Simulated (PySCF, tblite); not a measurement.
Species: C₅H₆O₂S₂.
SMILES with atom numbers: `[CH3:1][S:2](=[O:3])(=[O:4])[c:5]1[cH:6][cH:7][s:8][cH:9]1` (hydrogens: H10, H11, H12 on C1; H13 on C6; H14 on C7; H15 on C9)

Computed with GFN2-xTB (tblite), gas phase: Langevin dynamics at 400 K from the optimised GFN2-xTB geometry, time step 0.5 fs, friction 0.01 fs⁻¹, 2000 steps. Over the second half of the run the saved frames average 431 K.

Frame at 250 fs, instantaneous temperature 316 K:
```
atom  x, y, z in Å
C1     -2.530    0.451   -0.173
S2     -1.386   -0.830   -0.676
O3     -1.862   -2.015   -0.117
O4     -1.201   -0.795   -2.097
C5      0.174   -0.340    0.084
C6      0.942    0.688   -0.435
C7      2.180    0.770    0.182
S8      2.242   -0.348    1.524
C9      0.710   -1.035    1.168
H10    -3.389    0.113   -0.639
H11    -2.607    0.242    0.886
H12    -2.283    1.452   -0.423
H13     0.810    1.127   -1.433
H14     2.938    1.523   -0.032
H15     0.326   -1.731    1.818
```

Frame at 425 fs, instantaneous temperature 327 K:
```
atom  x, y, z in Å
C1     -2.440    0.657   -0.039
S2     -1.456   -0.744   -0.654
O3     -1.994   -1.871    0.018
O4     -1.162   -0.706   -2.038
C5      0.141   -0.528    0.224
C6      1.280    0.138   -0.395
C7      2.412    0.073    0.340
S8      2.074   -0.738    1.922
C9      0.465   -1.075    1.361
H10    -3.432    0.662   -0.365
H11    -2.587    0.592    0.995
H12    -2.047    1.651   -0.316
H13     1.056    0.602   -1.281
H14     3.378    0.415   -0.024
H15    -0.161   -1.671    2.065
```

Frame at 625 fs, instantaneous temperature 417 K:
```
atom  x, y, z in Å
C1     -2.389    1.132    0.417
S2     -1.606   -0.135   -0.622
O3     -2.238   -1.405   -0.311
O4     -1.667    0.388   -1.952
C5      0.143   -0.158    0.052
C6      1.293   -0.135   -0.711
C7      2.397   -0.216    0.128
S8      1.927   -0.554    1.750
C9      0.238   -0.496    1.361
H10    -1.729    1.863    0.233
H11    -3.387    1.036   -0.001
H12    -2.425    0.730    1.466
H13     1.309    0.233   -1.715
H14     3.458   -0.202   -0.106
H15    -0.447   -0.974    2.043
```

Frame at 800 fs, instantaneous temperature 503 K:
```
atom  x, y, z in Å
C1     -2.469    0.452    1.193
S2     -1.735   -0.320   -0.267
O3     -2.057   -1.682   -0.420
O4     -1.979    0.643   -1.342
C5      0.038   -0.308    0.136
C6      0.994   -0.094   -0.806
C7      2.270   -0.320   -0.375
S8      2.321   -0.735    1.260
C9      0.541   -0.562    1.335
H10    -1.782    1.254    1.609
H11    -3.358    1.031    0.976
H12    -2.681   -0.353    1.907
H13     0.872   -0.076   -1.808
H14     3.200   -0.173   -0.953
H15     0.112   -0.673    2.309
```

Frame at 1000 fs, instantaneous temperature 384 K:
```
atom  x, y, z in Å
C1     -1.967    0.312    1.452
S2     -1.531   -0.341   -0.166
O3     -1.956   -1.714   -0.062
O4     -2.008    0.434   -1.253
C5      0.307   -0.314   -0.176
C6      1.180    0.166   -1.151
C7      2.529   -0.035   -0.779
S8      2.584   -0.896    0.739
C9      0.884   -0.865    0.917
H10    -2.028   -0.526    2.117
H11    -1.222    1.018    1.843
H12    -2.885    0.795    1.412
H13     0.904    0.616   -2.172
H14     3.431    0.298   -1.163
H15     0.427   -1.549    1.601
```

Task: What do single points at PBE0/pcSseg-1 (PySCF, gas phase) give on these frames?

Result: 
| t (fs) | GFN2-xTB E above start (eV) | DFT E above lowest frame (eV) | HOMO (eV) | LUMO (eV) | dipole (D) |
| --- | --- | --- | --- | --- | --- |
| 250 | 0.51 | 0.00 | -7.60 | -1.43 | 4.56 |
| 425 | 0.77 | 0.28 | -7.59 | -1.05 | 3.86 |
| 625 | 0.84 | 0.30 | -7.61 | -1.54 | 4.36 |
| 800 | 0.72 | 0.26 | -7.40 | -1.24 | 4.09 |
| 1000 | 0.56 | 0.09 | -7.56 | -1.49 | 4.41 |

Both levels order the frames alike by energy; measured from each level's lowest frame they differ by 0.05 eV at most. The HOMO–LUMO gap runs from 6.07 to 6.54 eV. These are instantaneous structures, not minima.

Task: And the isotropic GIAO shieldings (ppm) from the same runs?

Result: 
```tsv
atom	250 fs	425 fs	625 fs	800 fs	1000 fs	mean	range
C1	139.7	143.2	130.4	136.4	136.6	137.3	12.8
S2	234.7	234.3	194.6	222.1	216.9	220.5	40.1
O3	149.7	113.3	78.3	98.0	72.6	102.4	77.1
O4	115.6	116.7	128.8	96.1	137.0	118.8	40.9
C5	32.4	32.2	27.4	37.0	28.3	31.5	9.6
C6	52.6	50.2	60.9	63.1	52.1	55.8	12.9
C7	36.3	43.3	40.9	46.9	40.2	41.5	10.6
S8	212.2	233.7	211.0	224.0	210.0	218.2	23.7
C9	48.6	48.8	49.8	47.5	51.3	49.2	3.8
H10	30.2	29.8	30.5	27.3	28.5	29.3	3.2
H11	29.3	30.0	28.3	28.3	28.6	28.9	1.7
H12	29.4	28.9	27.7	28.2	29.5	28.7	1.8
H13	23.6	25.1	24.2	25.7	22.7	24.3	3.0
H14	23.4	23.8	23.7	23.8	24.3	23.8	0.9
H15	24.3	23.8	23.5	24.2	24.1	24.0	0.8
```

What follows is the cost of the whole dynamics run. Hardware: Intel Xeon at 2.50 GHz, one thread, no GPU, on a shared host. Cost: 72 s wall, 51 s CPU, 0.18 GiB resident at most.
